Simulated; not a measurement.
Results of a calculation; reference values are marked as such.
Correlation energies from several functionals, in hartree. Species: Ac3+ [Rn]; Lu3+ [Xe] 4f14; Cf68+ [Ar] 3d10 4s2; Zn [Ar] 3d10 4s2; Bh [Rn] 5f14 6d5 7s2. Level of theory: non-relativistic Kohn-Sham, exchange-only LDA, spin-polarised, spherical densities, point nucleus (a radial shooting solver on a logarithmic mesh with Libxc functionals). Every spin shell is full or empty, so the densities are truly spherical. Functionals are evaluated on that one density, not self-consistently.

| functional | Ac3+ | Lu3+ | Cf68+ | Zn | Bh |
|---|---|---|---|---|---|
| PW92 | -9.1849 | -7.1099 | -4.0774 | -2.6504 | -11.537 |
| VWN5 | -9.2211 | -7.1398 | -4.0889 | -2.6627 | -11.582 |
| PBEsol | -6.0635 | -4.6296 | -2.0336 | -1.6054 | -7.7572 |
| P86 | -6.0948 | -4.6423 | -2.4602 | -1.5927 | -7.8038 |
| PW91 | -5.8187 | -4.4368 | -2.0429 | -1.5185 | -7.4544 |
| AM05 | -8.6705 | -6.6838 | -3.7887 | -2.4389 | -10.941 |
| OP (B88) | -4.6586 | -3.6433 | -1.6954 | -1.3739 | -5.8148 |
| TPSS | -5.4207 | -4.1258 | -1.7597 | -1.4027 | -6.9661 |
| revTPSS | -5.4635 | -4.1607 | -1.7704 | -1.4270 | -7.0163 |
| r2SCAN | -5.4692 | -4.1948 | -1.7935 | -1.4330 | -7.0504 |
| Tao-Mo | -5.3068 | -4.0300 | -1.6981 | -1.3335 | -6.8486 |

Run times: 5 timed runs behind this took 0.23 to 0.45 s of wall time each (median 0.36 s), on one thread (processor not recorded).
